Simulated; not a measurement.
Species: Fm18+. Configuration: [Hg] 5f2 (the NIST ground configuration). Calculated with a radial shooting solver on a logarithmic mesh with Libxc functionals: scalar-relativistic Kohn-Sham, r2SCAN, spin-polarised, spherical densities, finite nucleus; open shells are filled with parallel spins first (spin-orbit coupling, left out, can overturn this in heavy ions); meta-GGA in the generalised Kohn-Sham scheme; Fermi nuclear charge, rms radius 5.89 fm (estimated from 0.836 A^(1/3) + 0.57 fm).

Unscreened Slater integrals over Kohn-Sham orbitals (eV). They are taken over the spin-up orbitals.

\begin{tabular}{lr}
integral & value \\ \hline
F0(5f,5f) & 30.264 \\
F2(5f,5f) & 15.808 \\
F4(5f,5f) & 10.708 \\
F6(5f,5f) & 8.0266 \\
F0(5f,6s) & 25.785 \\
G3(5f,6s) & 6.4307 \\
F0(5f,5d) & 32.276 \\
F2(5f,5d) & 16.696 \\
F4(5f,5d) & 11.284 \\
G1(5f,5d) & 20.697 \\
G3(5f,5d) & 13.147 \\
G5(5f,5d) & 9.5383 \\
F0(5f,5p) & 33.624 \\
F2(5f,5p) & 16.799 \\
G2(5f,5p) & 15.191 \\
G4(5f,5p) & 10.504 \\
F0(6s,6s) & 23.390 \\
F0(6s,5d) & 26.834 \\
G2(6s,5d) & 4.6969 \\
F0(6s,5p) & 27.498 \\
G1(6s,5p) & 2.9143 \\
F0(5d,5d) & 34.871 \\
F2(5d,5d) & 18.575 \\
F4(5d,5d) & 12.792 \\
F0(5d,5p) & 36.659 \\
F2(5d,5p) & 19.391 \\
G1(5d,5p) & 24.355 \\
G3(5d,5p) & 15.485 \\
F0(5p,5p) & 38.865 \\
F2(5p,5p) & 20.992 \\
\end{tabular}

Derived for the open shells (J is the average intra-shell exchange parameter used in DFT+U). 5f: F4/F2 = 0.677, F6/F2 = 0.508, J = (286 F2 + 195 F4 + 250 F6)/6435 = 1.339 eV.

Time and hardware: the run behind this needed 0.28 s (wall time) on one thread (processor not recorded).
